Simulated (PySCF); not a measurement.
Problem. What does the GFN2-xTB structure of `O=C([O-])C1=CC=CO1` look like in three dimensions? (Charge -1.)

Solution. 
```xyz
11
C5H3O3 angstrom
O      2.7204   -0.8823   -0.7179
C      2.1441    0.0125   -0.0924
O      2.6058    0.9772    0.5320
C      0.5893   -0.0583   -0.0687
C     -0.3075    0.7832    0.5362
C     -1.5957    0.2734    0.2541
C     -1.3923   -0.8410   -0.5019
O     -0.0808   -1.0460   -0.6996
H     -0.0601    1.6545    1.1081
H     -2.5427    0.6744    0.5668
H     -2.0751   -1.5448   -0.9427
```

Orientation and origin are arbitrary. Atoms count from 1 in this order. C4 (substituted aromatic carbon) is planar (angles 129.2°, 121.5° and 109.3°, sum 360.0°, 0.00 Å off the plane of its three neighbours). C2 (carboxylate carbon) is planar (angles 130.2°, 116.2° and 113.6°, sum 360.0°, 0.00 Å off the plane of its three neighbours). The 8 heavy atoms lie in one plane (0.000 Å rms). The 5-membered ring C4–C5–C6–C7–O8 has internal angles of 105.6° to 110.7°; it is planar, 0.00 Å rms from its mean plane, widest ring torsion 0°.

Bonds between heavy atoms (Å): O1=C2 1.235, C2–O3 1.238, C2–C4 1.557, C4–C5 1.371, C5–C6 1.414, C6–C7 1.362, C7–O8 1.342, C4–O8 1.350.

Computed geometry: GFN2-xTB, gas phase.

Point group: Cs (tolerance 0.08 Å). Whether it is a minimum is left open (no frequencies).

Time and hardware: the PBE0/pcSseg-1 NMR shielding run behind this (11 atoms in its input) took 16 s (wall time) on one thread (processor not recorded).
